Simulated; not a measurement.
Computed order of ionisation of gold. At each step one electron was removed from each of the four highest sub-shells of the ion before, moves of one valence electron (up to charge 6) and the configuration listed by NIST were tried, and the lowest configuration was kept. Level of theory: scalar-relativistic Kohn-Sham, PBEsol, spin-polarised, spherical densities, finite nucleus; Fermi nuclear charge, rms radius of each element as measured or else 0.836 A^(1/3) + 0.57 fm (a radial shooting solver on a logarithmic mesh with Libxc functionals). Open shells are filled with parallel spins first.

species  lowest configuration found  NIST configuration  margin to the next tried (eV)  IE (eV)  NIST IE (eV)       kind
Au               [Xe] 4f14 5d10 6s1                same                          1.724    9.624         9.226       exp.
Au+                  [Xe] 4f14 5d10                same                          2.174   21.075         20.20       exp.
Au2+                  [Xe] 4f14 5d9                same                          4.100   33.359            30     theory
Au3+                  [Xe] 4f14 5d8                same                          6.216   46.708            45     theory
Au4+                  [Xe] 4f14 5d7                same                          8.444   60.918            60     theory
Au5+                  [Xe] 4f14 5d6                same                         10.715   75.831            74     theory
Au6+                  [Xe] 4f14 5d5                same                         18.401   96.450            94     theory
Au7+                  [Xe] 4f14 5d4                same                         55.521   113.35           112     theory
Au8+                  [Xe] 4f14 5d3                same                         57.500   130.80           130     theory
Au9+                  [Xe] 4f14 5d2                same                         59.613   148.72           149     theory
Au10+                 [Xe] 4f14 5d1                same                         61.882   167.05           168  semi-emp.
Au11+                     [Xe] 4f14                same                         64.346   252.74           248  semi-emp.
Au12+        [Kr] 4d10 4f14 5s2 5p5                same                         42.004   274.69           275     theory
Au13+        [Kr] 4d10 4f14 5s2 5p4                same                         46.440   296.70           299     theory

Reference values: NIST Atomic Spectra Database (exp. = measured, semi-emp. = semi-empirical, theory = theoretical value adopted there). Open shells are spherical and high-spin; term and fine-structure splittings are not resolved. Spin-orbit splitting is averaged out at the scalar-relativistic level.

Time and hardware: 15 timed runs behind this took 0.59 to 11 s of wall time each (median 0.7 s), on one thread (processor not recorded).
